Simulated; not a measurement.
Values are calculated unless marked as measured or tabulated.
Species: Es47+. Configuration: [Kr] 4d10 4f6.

Level of theory: Dirac Kohn-Sham, exchange-only PBE, spin-unpolarised, spherical densities, finite nucleus; open shells fill j = l - 1/2 first; Fermi nuclear charge, rms radius 5.85 fm (estimated from 0.836 A^(1/3) + 0.57 fm) (a radial shooting solver on a logarithmic mesh with Libxc functionals).

Energy parts (eV):
| part | energy |
|---|---|
| total | -886161.41 |
| kinetic | 1142018.55 |
| electron-nucleus | -2224270.84 |
| Hartree | 208610.89 |
| exchange | -12520.01 |

Orbitals (lengths in bohr, moments of r in powers of bohr; r(90%) holds 90 % of the orbital's charge):
| orbital | occ. | eigenvalue (eV) | r(90%) | <r> | <r^4> | small-component weight |
|---|---|---|---|---|---|---|
| 1s1/2 | 2 | -140674.7 | 0.0228 | 0.01220 | 1.315e-07 | 1.51e-01 |
| 2s1/2 | 2 | -28705.67 | 0.0801 | 0.05031 | 0.00001711 | 3.63e-02 |
| 2p1/2 | 2 | -27861.64 | 0.0688 | 0.04024 | 9.510e-06 | 3.65e-02 |
| 2p3/2 | 4 | -22309.27 | 0.0837 | 0.05146 | 0.00002056 | 2.99e-02 |
| 3s1/2 | 2 | -8914.043 | 0.194 | 0.1310 | 0.0005957 | 1.27e-02 |
| 3p1/2 | 2 | -8523.251 | 0.186 | 0.1223 | 0.0004956 | 1.27e-02 |
| 3p3/2 | 4 | -7206.148 | 0.213 | 0.1420 | 0.0008571 | 1.07e-02 |
| 3d3/2 | 4 | -6594.467 | 0.189 | 0.1219 | 0.0005287 | 1.06e-02 |
| 3d5/2 | 6 | -6338.654 | 0.196 | 0.1275 | 0.0006146 | 1.01e-02 |
| 4s1/2 | 2 | -3706.406 | 0.390 | 0.2736 | 0.01008 | 5.14e-03 |
| 4p1/2 | 2 | -3526.025 | 0.389 | 0.2693 | 0.009810 | 5.06e-03 |
| 4p3/2 | 4 | -3130.415 | 0.433 | 0.3018 | 0.01516 | 4.38e-03 |
| 4d3/2 | 4 | -2848.875 | 0.427 | 0.2912 | 0.01404 | 4.19e-03 |
| 4d5/2 | 6 | -2774.044 | 0.438 | 0.3000 | 0.01565 | 4.03e-03 |
| 4f5/2 | 6 | -2422.261 | 0.410 | 0.2739 | 0.01165 | 3.72e-03 |
| 4f7/2 | 0 | -2399.612 | 0.415 | 0.2779 | 0.01222 | 3.65e-03 |

The highest occupied level is 4f5/2 at -2422.3 eV. Summed over all electrons, <r^2> = 2.643 bohr^2, which gives a Langevin (diamagnetic) susceptibility term of -2.09 x 10^-6 cm^3/mol.

The run behind this took 0.12 s of wall time on one thread (processor not recorded).
